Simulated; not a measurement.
Species: Tm. Configuration: [Xe] 4f13 6s1 7s1 (not the ground configuration). Calculated with a radial shooting solver on a logarithmic mesh with Libxc functionals: Dirac Kohn-Sham, BLYP, spin-unpolarised, spherical densities, point nucleus; open shells fill j = l - 1/2 first.

X-ray form factor f0, the Fourier transform of the density (f0(0) = 69):

sin(theta)/lambda (1/angstrom)  f0 (electrons)
0.05                                    67.143
0.1                                     64.732
0.15                                    61.651
0.2                                     58.203
0.25                                    54.687
0.3                                     51.237
0.4                                     44.928
0.5                                     39.602
0.6                                     35.141
0.8                                     28.112
1                                       23.051
1.25                                    18.909
1.5                                     16.332
2                                       12.840

Run time: the run behind this took 0.53 s on one thread (processor not recorded).
